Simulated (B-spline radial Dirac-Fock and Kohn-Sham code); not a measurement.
# Photoelectron lines of Cm⁴⁺ at 7050 eV

System: the Cm⁴⁺ ion, 1s2 2s2 2p6 3s2 3p6 3d10 4s2 4p6 4d10 4f14 5s2 5p6 5d10 5f6 6s2 6p6.

These are calculated numbers from a radial atomic solver; the model is independent-particle photoionisation in a Dirac-Hartree-Slater potential with a Latter tail, all multipoles, thresholds from Dirac-Fock ΔSCF. The asymmetry parameter β is from the dipole term alone. Kinetic energies are from the vacuum level. Open shells are spread statistically over j, without multiplet splitting.

| subshell | electrons | binding (eV) | kinetic (eV) | σ (kb) | β |
| --- | --- | --- | --- | --- | --- |
| 3s | 2 | 6398.6 | 651.4 | 8.98 | 1.67 |
| 3p1/2 | 2 | 6000.0 | 1050.0 | 13.5 | 1.24 |
| 3p3/2 | 4 | 4900.0 | 2150.0 | 33.2 | 1.40 |
| 3d3/2 | 4 | 4280.2 | 2769.8 | 38.9 | 1.16 |
| 3d5/2 | 6 | 4065.2 | 2984.8 | 50.8 | 1.22 |
| 4s | 2 | 1744.6 | 5305.4 | 3.22 | 1.75 |
| 4p1/2 | 2 | 1562.0 | 5488.0 | 4.26 | 1.68 |
| 4p3/2 | 4 | 1266.5 | 5783.5 | 8.93 | 1.70 |
| 4d3/2 | 4 | 977.3 | 6072.7 | 7.73 | 1.42 |
| 4d5/2 | 6 | 923.8 | 6126.2 | 10.1 | 1.33 |
| 4f5/2 | 6 | 541.3 | 6508.7 | 2.37 | 0.97 |
| 4f7/2 | 8 | 527.3 | 6522.7 | 2.87 | 0.93 |
| 5s | 2 | 442.1 | 6607.9 | 0.924 | 1.77 |
| 5p1/2 | 2 | 366.8 | 6683.2 | 1.12 | 1.71 |
| 5p3/2 | 4 | 294.2 | 6755.8 | 2.23 | 1.74 |
| 5d3/2 | 4 | 180.9 | 6869.1 | 1.57 | 1.45 |
| 5d5/2 | 6 | 169.9 | 6880.1 | 2.03 | 1.34 |
| 5f5/2 | 2.57 | 52.16 | 6997.8 | 0.127 | 0.97 |
| 5f7/2 | 3.43 | 50.71 | 6999.3 | 0.152 | 0.93 |
| 6s | 2 | 104.3 | 6945.7 | 0.203 | 1.77 |
| 6p1/2 | 2 | 78.95 | 6971.0 | 0.216 | 1.72 |
| 6p3/2 | 4 | 65.26 | 6984.7 | 0.403 | 1.75 |

Branching ratios of the spin-orbit partners (statistical value in brackets): 3p 2.46 (2.00), 3d 1.31 (1.50), 4p 2.09 (2.00), 4d 1.30 (1.50), 4f 1.21 (1.33), 5p 1.98 (2.00), 5d 1.29 (1.50), 5f 1.19 (1.33), 6p 1.86 (2.00).
